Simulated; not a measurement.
CH4F2OSi, singlet: at a first-order saddle point.

The input file, in.yaml:

```yaml
crystal:
  periodic: [false, false, false]
  atoms:
    - {symbol: Si, position_ang: [-0.867615, 0.164816, 0.432703]}
    - {symbol: O, position_ang: [0.310466, 0.792009, -1.105730]}
    - {symbol: C, position_ang: [1.103709, -0.083932, -0.653560]}
    - {symbol: H, position_ang: [0.532494, -0.485433, 0.754535]}
    - {symbol: F, position_ang: [-1.705026, -0.675803, -0.618517]}
    - {symbol: F, position_ang: [-1.512939, -0.399167, 1.793931]}
    - {symbol: H, position_ang: [-0.991249, 1.608432, 0.622179]}
    - {symbol: H, position_ang: [2.071697, 0.204406, -0.213906]}
    - {symbol: H, position_ang: [1.058363, -1.125328, -1.011634]}
basis:
  gaussian: {orbitals: def2-TZVPP}
hamiltonian: {xc: lda}
```

Command:

```bash
dft run in.yaml --threads 4 --pin off --events-out ev --progress --plain --max-ram 9574MiB
```

What the program printed:

```
Functional definition: SPW92
  name "SPW92"
  cite "Dirac, Proc. Camb. Phil. Soc. 26, 376 (1930) doi:10.1017/S0305004100016108"
  cite "Slater, Phys. Rev. 81, 385 (1951) doi:10.1103/PhysRev.81.385"
  cite "Perdew & Wang, Phys. Rev. B 45, 13244 (1992) doi:10.1103/PhysRevB.45.13244"
  exchange = slater_x
  correlation = pw_c
1167 factors; their error is unknown
mean field evaluation 1: about -16367.1299 eV, gradient 7.0e1 eV
mean field evaluation 2: about -16315.8218 eV, gradient 1.7e2 eV
mean field evaluation 4: about -16375.0580 eV, gradient 1.7e1 eV
mean field evaluation 8: about -16375.4616 eV, gradient 1.9e-1 eV
mean field evaluation 16: about -16375.4374 eV, gradient 1.9e-4 eV
mean field -16375.43735048 eV, -601.7862229600 hartree, gradient 3.3e-5 eV, S^2 0.000000; 0 other end points of the search recorded, 0 dependent functions left out
reference -16375.43738668 eV, -601.7862242905 hartree; 25, 25 occupied and 197, 197 virtual orbitals, 1167 factors
Total energy: -16375.43738668 eV, -601.7862242905 hartree
```

The lines “mean field evaluation” count trial sets of orbitals through the whole run, from several starts and some on an approximate energy, so they need not fall steadily or lie above the final value.

The run took about 1 s on 4 CPU threads of an Arm Neoverse V1 (shared host).
